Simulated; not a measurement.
Results of a calculation; reference values are marked as such.
All-electron atom: Mc in [Rn] 5f14 6d10 7s2 7p2.75 7d0.25 (fractional occupations, a model configuration).

Level of theory: Dirac Kohn-Sham, PBEsol, spin-unpolarised, spherical densities, point nucleus; open shells fill j = l - 1/2 first (a radial shooting solver on a logarithmic mesh with Libxc functionals).

Energy parts (eV):
| part | energy |
|---|---|
| total | -1393531.94 |
| kinetic | 2130612.29 |
| electron-nucleus | -3993859.83 |
| Hartree | 489747.95 |
| exchange-correlation | -20032.34 |

Orbitals (lengths in bohr, moments of r in powers of bohr; r(90%) holds 90 % of the orbital's charge):
| orbital | occ. | eigenvalue (eV) | r(90%) | small-component weight |
|---|---|---|---|---|
| 1s1/2 | 2 | -208134.1 | 0.0177 | 2.25e-01 |
| 2s1/2 | 2 | -42903.11 | 0.0615 | 5.60e-02 |
| 2p1/2 | 2 | -41543.35 | 0.0517 | 5.61e-02 |
| 2p3/2 | 4 | -28790.75 | 0.0706 | 4.11e-02 |
| 3s1/2 | 2 | -11558.59 | 0.151 | 1.96e-02 |
| 3p1/2 | 2 | -10967.96 | 0.144 | 1.96e-02 |
| 3p3/2 | 4 | -7865.713 | 0.178 | 1.51e-02 |
| 3d3/2 | 4 | -7068.389 | 0.157 | 1.50e-02 |
| 3d5/2 | 6 | -6563.137 | 0.166 | 1.41e-02 |
| 4s1/2 | 2 | -3348.814 | 0.312 | 7.69e-03 |
| 4p1/2 | 2 | -3072.322 | 0.310 | 7.56e-03 |
| 4p3/2 | 4 | -2180.258 | 0.373 | 5.84e-03 |
| 4d3/2 | 4 | -1790.133 | 0.368 | 5.61e-03 |
| 4d5/2 | 6 | -1652.172 | 0.384 | 5.27e-03 |
| 4f5/2 | 6 | -1141.143 | 0.365 | 4.92e-03 |
| 4f7/2 | 8 | -1100.191 | 0.372 | 4.78e-03 |
| 5s1/2 | 2 | -896.0784 | 0.602 | 2.96e-03 |
| 5p1/2 | 2 | -773.8892 | 0.616 | 2.83e-03 |
| 5p3/2 | 4 | -513.0841 | 0.739 | 2.13e-03 |
| 5d3/2 | 4 | -346.9122 | 0.790 | 1.88e-03 |
| 5d5/2 | 6 | -311.1693 | 0.826 | 1.75e-03 |
| 6s1/2 | 2 | -176.5064 | 1.21 | 9.25e-04 |
| 6p1/2 | 2 | -131.5177 | 1.29 | 8.19e-04 |
| 5f5/2 | 6 | -113.4093 | 0.973 | 1.32e-03 |
| 5f7/2 | 8 | -105.4830 | 0.997 | 1.27e-03 |
| 6p3/2 | 4 | -73.3807 | 1.62 | 5.40e-04 |
| 6d3/2 | 4 | -23.6697 | 2.11 | 3.41e-04 |
| 6d5/2 | 6 | -18.7851 | 2.28 | 2.96e-04 |
| 7s1/2 | 2 | -18.3571 | 2.98 | 1.63e-04 |
| 7p1/2 | 2 | -8.5981 | 3.76 | 1.05e-04 |
| 7p3/2 | 0.75 | -3.5080 | 5.58 | 4.54e-05 |
| 7d3/2 | 0.25 | -0.2721 | 30.7 | 4.02e-07 |

The highest occupied level is 7d3/2 at -0.272 eV. The density falls to 0.001 e/bohr^3 at r = 4.53 bohr.

Empty levels of this run are not shown, since the potential may be unsettled where no density lies.

Run time: the run behind this took 0.58 s on one thread (processor not recorded).
